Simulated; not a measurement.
C₂H₈InNS, SMILES `C[CH2][In]([NH2])[SH]`. The species carries charge 0 and has multiplicity 1. In: def2 effective core potential. The geometry is a stationary point of PBE0-D4/def2-TZVP. It is one conformer, not always the lowest.

```xyz
13

C     1.029    1.964    0.224
C     0.324    0.859    0.997
In   -0.364   -0.751   -0.253
N    -1.500   -2.333    0.280
S     0.066   -0.632   -2.615
H     0.376    2.417   -0.527
H     1.911    1.594   -0.304
H     1.361    2.766    0.891
H    -0.550    1.242    1.530
H     0.981    0.423    1.754
H    -1.502   -2.641    1.241
H    -1.542   -3.134   -0.332
H    -0.589   -1.773   -2.886
```

Question: What is the dipole moment at ωB97M-V/def2-TZVPP? (Estimate.)

Answer: Computed: 2.43 D, with components (0.21, -0.57, 2.36) D in this frame, pointing from negative to positive charge.

Question: And with PBE, r2SCAN, B3LYP? (Estimate.)

Answer: Computed: PBE 2.38 D, r2SCAN 2.46 D, B3LYP 2.42 D.

Question: Give the Mulliken charges with ωB97M-V, B3LYP, r2SCAN in def2-TZVPP. (Best estimate.)

Answer: The calculation gave: 
| atom | ωB97M-V | B3LYP | r2SCAN |
| --- | --- | --- | --- |
| C1 | -0.32 | -0.25 | -0.13 |
| C2 | -0.43 | -0.37 | -0.29 |
| In3 | 0.67 | 0.71 | 0.68 |
| N4 | -0.46 | -0.48 | -0.53 |
| S5 | -0.39 | -0.42 | -0.42 |
| H6 | 0.11 | 0.09 | 0.05 |
| H7 | 0.11 | 0.09 | 0.05 |
| H8 | 0.11 | 0.08 | 0.04 |
| H9 | 0.13 | 0.10 | 0.07 |
| H10 | 0.13 | 0.10 | 0.07 |
| H11 | 0.11 | 0.13 | 0.15 |
| H12 | 0.11 | 0.13 | 0.15 |
| H13 | 0.12 | 0.10 | 0.11 |

B3LYP here is the variant with VWN-RPA as its local correlation; programs differ in this.

Wall-clock times of runs on this molecule (13 atoms): PBE0-D4/def2-TZVPP single point, 4.2 s; wB97M-V/def2-TZVPP single point, 7.5 s; PBE0-D4/def2-TZVP relaxation, 70 s. They ran on one NVIDIA H100 GPU, with 2 threads of AMD EPYC 7R13. The hosts and some GPUs were shared, and the program was a development build.
